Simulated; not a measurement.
Cost and result for the atomization energy of C2H5GaO (`C[C](=O)[GaH2]`) (9 atoms, 8 bonds).

Cartesian coordinates in Å:
```
C -1.1744 -0.5850 0.6550
C 0.2013 -0.3856 0.1144
O 1.0755 -1.2282 0.2251
Ga 1.1634 1.0564 -0.8724
H -1.8980 -0.4941 -0.1610
H -1.2711 -1.5585 1.1404
H -1.4009 0.2168 1.3647
H 1.2663 0.9282 -2.4286
H 2.0379 2.0500 -0.0376
```

The species carries charge 0 and has multiplicity 1. Correlated methods include outer-core shells of Ga, which these sets cover unevenly. Scalar relativity is left out up to krypton. The geometry is a stationary point of PBE0-D4/def2-TZVP. Program: an electronic-structure code. All runs use 2 threads of an Arm Neoverse V2 on a shared host. Times are those of one run each, without the atoms' runs, and a repeat can differ threefold. Electronic energies, without spin–orbit coupling; frozen cores. CCSD(T)/CBS adds CCSD(T) − MP2 in def2-TZVPP to the MP2 limit, and its time is that of the two runs behind it. T1 = 0.017. With those shells the extrapolation isn't a true limit. B3LYP takes the VWN-RPA correlation (the form of Gaussian; ORCA's B3LYP/G). HSE06 is the plane-wave form, built on full-range PBE exchange.

CCSD(T)/CBS is a level of theory with its own doubt, some kJ/mol a heavy atom from the limit and from the frozen cores, so smaller differences don't rank the functionals.

```
                             level  functions  wall time
                BLYP-D4/def2-TZVPP        211      2.5 s
   PBE-D4/def2-TZVPP (with forces)        211      3.1 s
               BHLYP-D4/def2-TZVPP        211      3.9 s
               HSE06-D4/def2-TZVPP        211      4.1 s
 B3LYP-D4/def2-TZVPP (with forces)        211      5.5 s
r2SCAN-D4/def2-TZVPP (with forces)        211      6.5 s
                  CCSD(T)/def2-SVP         99        8 s
                ωB97X-V/def2-TZVPP        211      9.5 s
                 B97M-V/def2-TZVPP        211       13 s
  ωB97M-V/def2-TZVPP (with forces)        211       15 s
                    MP2/def2-QZVPP        410       27 s
                CCSD(T)/def2-TZVPP        211    2.5 min
                 CCSD(T)/CBS(def2)          –    2.9 min
```

Problem. What atomization energy does each give, and how far from CCSD(T)/CBS? (Best estimate.)

Solution. Computed: 
| level | atomization (kcal/mol) | difference from CCSD(T)/CBS | per bond |
| --- | --- | --- | --- |
| BLYP-D4/def2-TZVPP | 757.9 | -0.7 | -0.1 |
| PBE-D4/def2-TZVPP (with forces) | 776.6 | 18.0 | 2.3 |
| BHLYP-D4/def2-TZVPP | 730.0 | -28.6 | -3.6 |
| HSE06-D4/def2-TZVPP | 759.4 | 0.8 | 0.1 |
| B3LYP-D4/def2-TZVPP (with forces) | 756.0 | -2.6 | -0.3 |
| r2SCAN-D4/def2-TZVPP (with forces) | 763.0 | 4.4 | 0.6 |
| CCSD(T)/def2-SVP | 724.0 | -34.6 | -4.3 |
| ωB97X-V/def2-TZVPP | 760.4 | 1.8 | 0.2 |
| B97M-V/def2-TZVPP | 762.7 | 4.1 | 0.5 |
| ωB97M-V/def2-TZVPP (with forces) | 758.4 | -0.2 | 0.0 |
| MP2/def2-QZVPP | 764.2 | 5.6 | 0.7 |
| CCSD(T)/def2-TZVPP | 742.1 | -16.5 | -2.1 |
| CCSD(T)/CBS(def2) | 758.6 | 0.0 | 0.0 |

At CCSD(T), def2-SVP lies −34.6 kcal/mol from the extrapolated value and def2-TZVPP −16.5 kcal/mol: correlation converges slowly with the basis, and small sets miss more of it in the bonded molecule than in its fragments. From PBE to PBE0 (25 % exact exchange), in def2-TZVPP and without D4, the atomization energy moves by −17.2 kcal/mol: exact exchange takes away binding that semilocal exchange gives to molecules. The D4 term adds +6.1 kcal/mol with B3LYP and +3.2 kcal/mol with PBE0; it sums over pairs of atoms, weighted by their polarisabilities, and B3LYP, whose exchange is more repulsive, gets the larger term.
